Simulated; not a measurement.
A nudged elastic band was laid between two geometries of CH$_{5}$BF$_{2}$O (10 atoms, charge 0, multiplicity 1).

These are results of an electronic-structure code, RKS PBE-D4/def2-SVP, not measurements.

| Item | Value |
| --- | --- |
| movable images | 9 |
| climbing image | yes |
| spring | 5.0 eV/Å² |
| optimiser | quadratic models (default) |
| start path | through a guess of the saddle point |
| force threshold | 0.03 eV/Å |
| iteration limit | 60 |
| end points | relaxed |

First end point:

```xyz
10
Properties=species:S:1:pos:R:3
B 0.145 -0.065 0.039
H 0.272 0.678 1.007
F 1.258 -0.404 -0.673
F -0.986 0.096 -0.722
O -0.194 -1.570 0.881
C -0.526 -2.686 0.025
H 0.337 -2.806 -0.654
H -0.652 -3.598 0.639
H -1.435 -2.473 -0.571
H -0.937 -1.379 1.488
```

Last end point:

```xyz
10
Properties=species:S:1:pos:R:3
B 0.328 -0.506 -0.555
H -0.881 -0.032 2.057
F 1.359 0.336 -0.589
F -0.888 -0.034 -0.865
O 0.545 -1.799 -0.232
C -0.522 -2.737 -0.166
H -0.119 -3.738 -0.414
H -0.942 -2.771 0.863
H -1.342 -2.486 -0.872
H -0.255 -0.442 2.230
```

Task: What changes between the two ends?

Result: Bonds broken: B1–H2, O5–H10. Bonds formed: H2–H10. CH5BF2O becomes CH3BF2O + H2.

Task: What energy profile does the band end with?

Result: The forces met the threshold. The highest image is number 5 of 0 to 10, 0.89 eV above the first end and 1.58 eV above the last; the last end lies 0.69 eV below the first. The profile has 2 maxima (images 2, 5) with wells between them (image 3): this band takes more than one step, which may be the mechanism or a detour left from its start path. Neighbouring images differ by up to 1.2 eV, so the band resolves the path poorly. A vibrational analysis at the climbing image gives one clearly imaginary mode, 1234i cm⁻¹: a first-order saddle point. The orbitals stay closed-shell, which can raise the energy where a bond breaks towards radicals; this wasn't checked here.

```json
{"image": "0", "path coordinate (Å)": "0.00", "energy (eV)": "0.00", "B1–H2 (Å)": "1.23", "O5–H10 (Å)": "0.98", "H2–H10 (Å)": "2.43"}
{"image": "1", "path coordinate (Å)": "1.00", "energy (eV)": "0.05", "B1–H2 (Å)": "1.23", "O5–H10 (Å)": "0.98", "H2–H10 (Å)": "2.32"}
{"image": "2", "path coordinate (Å)": "2.00", "energy (eV)": "0.07", "B1–H2 (Å)": "1.23", "O5–H10 (Å)": "0.97", "H2–H10 (Å)": "2.29"}
{"image": "3", "path coordinate (Å)": "3.00", "energy (eV)": "0.02", "B1–H2 (Å)": "1.23", "O5–H10 (Å)": "0.98", "H2–H10 (Å)": "2.41"}
{"image": "4", "path coordinate (Å)": "4.00", "energy (eV)": "0.04", "B1–H2 (Å)": "1.23", "O5–H10 (Å)": "0.98", "H2–H10 (Å)": "2.14"}
{"image": "5", "path coordinate (Å)": "5.00", "energy (eV)": "0.89", "B1–H2 (Å)": "1.41", "O5–H10 (Å)": "1.26", "H2–H10 (Å)": "1.06"}
{"image": "6", "path coordinate (Å)": "5.73", "energy (eV)": "-0.33", "B1–H2 (Å)": "2.02", "O5–H10 (Å)": "1.95", "H2–H10 (Å)": "0.78"}
{"image": "7", "path coordinate (Å)": "6.46", "energy (eV)": "-0.66", "B1–H2 (Å)": "2.64", "O5–H10 (Å)": "2.54", "H2–H10 (Å)": "0.77"}
{"image": "8", "path coordinate (Å)": "7.20", "energy (eV)": "-0.69", "B1–H2 (Å)": "2.87", "O5–H10 (Å)": "3.08", "H2–H10 (Å)": "0.77"}
{"image": "9", "path coordinate (Å)": "7.93", "energy (eV)": "-0.69", "B1–H2 (Å)": "2.88", "O5–H10 (Å)": "2.97", "H2–H10 (Å)": "0.77"}
{"image": "10", "path coordinate (Å)": "8.67", "energy (eV)": "-0.69", "B1–H2 (Å)": "2.92", "O5–H10 (Å)": "2.92", "H2–H10 (Å)": "0.77"}
```

Task: What is the geometry of the highest image?

Result: 
```xyz
10
Properties=species:S:1:pos:R:3
B -0.076 -0.209 0.047
H 0.018 0.031 1.437
F 0.834 0.557 -0.587
F -1.375 -0.097 -0.324
O 0.392 -1.675 0.222
C -0.518 -2.741 -0.084
H -0.132 -3.667 0.384
H -1.544 -2.531 0.282
H -0.556 -2.882 -1.183
H 0.239 -0.994 1.266
```

Run time: 9.8 min on 2 threads of Arm Neoverse V2 (shared host), peak memory 0.12 GiB.
